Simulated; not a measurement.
The numbers below are computed, except where a source is named.
All-electron atom: Re II in [Xe] 4f14 5d5 6d1 (not the ground configuration).

Code: a radial shooting solver on a logarithmic mesh with Libxc functionals. Model: Dirac Kohn-Sham, PBE, spin-unpolarised, spherical densities, point nucleus; open shells are shared between the two j in proportion to 2j + 1.

Energy parts (Ry):
total: -33434.0722
kinetic: 37819.3347
electron-nucleus: -83591.2641
Hartree: 13003.0325
exchange-correlation: -665.1753

Orbitals (lengths in bohr, moments of r in powers of bohr; r(max) is where P^2 peaks; r(90%) holds 90 % of the orbital's charge):
| orbital | occ. | eigenvalue (Ry) | r(max) | r(90%) |
|---|---|---|---|---|
| 1s1/2 | 2 | -5260.680 | 0.01123 | 0.0329 |
| 2s1/2 | 2 | -912.1519 | 0.06471 | 0.118 |
| 2p1/2 | 2 | -872.7184 | 0.04802 | 0.104 |
| 2p3/2 | 4 | -766.8900 | 0.05496 | 0.115 |
| 3s1/2 | 2 | -211.8308 | 0.1822 | 0.290 |
| 3p1/2 | 2 | -194.2557 | 0.1705 | 0.281 |
| 3p3/2 | 4 | -171.2731 | 0.1847 | 0.302 |
| 3d3/2 | 4 | -141.8088 | 0.1445 | 0.275 |
| 3d5/2 | 6 | -136.8210 | 0.1485 | 0.281 |
| 4s1/2 | 2 | -44.89298 | 0.4130 | 0.633 |
| 4p1/2 | 2 | -37.56429 | 0.4125 | 0.647 |
| 4p3/2 | 4 | -32.20287 | 0.4423 | 0.695 |
| 4d3/2 | 4 | -20.18514 | 0.4382 | 0.739 |
| 4d5/2 | 6 | -19.19466 | 0.4476 | 0.756 |
| 4f5/2 | 6 | -4.07228 | 0.4144 | 0.947 |
| 4f7/2 | 8 | -3.88768 | 0.4193 | 0.963 |
| 5s1/2 | 2 | -7.12060 | 0.9387 | 1.49 |
| 5p1/2 | 2 | -4.90920 | 1.004 | 1.66 |
| 5p3/2 | 4 | -4.10327 | 1.087 | 1.81 |
| 5d3/2 | 2 | -1.27101 | 1.385 | 2.73 |
| 5d5/2 | 3 | -1.19936 | 1.427 | 2.82 |
| 6d3/2 | 0.4 | -0.29182 | 5.718 | 9.12 |
| 6d5/2 | 0.6 | -0.28699 | 5.818 | 9.25 |

The highest occupied level is 6d5/2 at -3.905 eV. Summed over all electrons, <r^2> = 88.21 bohr^2, which gives a Langevin (diamagnetic) susceptibility term of -69.9 x 10^-6 cm^3/mol.

Run time: the calculation behind this took 0.28 s on one thread of Arm Neoverse N1. The host was shared, so the time is rough.
